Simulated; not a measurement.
Results of a calculation; reference values are marked as such.
Task: These are the eigenvalues of the occupied orbitals of an atom or ion with whole-number occupations (hartree). Level of theory: Dirac Kohn-Sham, PBE, spin-unpolarised, spherical densities, finite nucleus; Fermi nuclear charge, rms radius of each element as measured or else 0.836 A^(1/3) + 0.57 fm (a radial shooting solver on a logarithmic mesh with Libxc functionals).

orbital  eigenvalue
1s1/2     -4479.255
2s1/2     -843.9871
2p1/2     -815.4387
2p3/2     -658.8615
3s1/2     -215.0073
3p1/2     -201.7863
3p3/2     -165.5069
3d3/2     -144.3572
3d5/2     -137.0830
4s1/2     -55.92876
4p1/2     -49.88694
4p3/2     -40.32476
4d3/2     -30.65375
4d5/2     -28.90640
4f5/2     -16.18586
4f7/2     -15.72189
5s1/2     -12.99863
5p1/2     -10.60509
5p3/2      -8.27700
5d3/2      -4.74717
5d5/2      -4.39797
6s1/2      -2.34590
6p1/2      -1.62776
6p3/2      -1.22393
5f5/2      -0.67180
5f7/2      -0.62754
7s1/2      -0.42658
6d3/2      -0.42069
6d5/2      -0.38963
7p1/2      -0.28399
7p3/2      -0.23725

Which element is it, and in what charge state? The configuration may be excited. Open shells, if any, are shared by 2j + 1.

Result: Z = 94, plutonium, charge +1: Pu+ in [Rn] 5f4 6d1 7s1 7p1. The list shows which subshells hold electrons but not how many an open one holds; the 1s level, -4479.3 hartree, gives Z - s = 94.6 by -(Z - s)^2/2, which with screening and relativity narrows Z to a few neighbours, and the depths of the outer levels then fix element, charge and occupations together.

Time and hardware: the run behind this took 0.37 s (wall time) on one thread (processor not recorded).
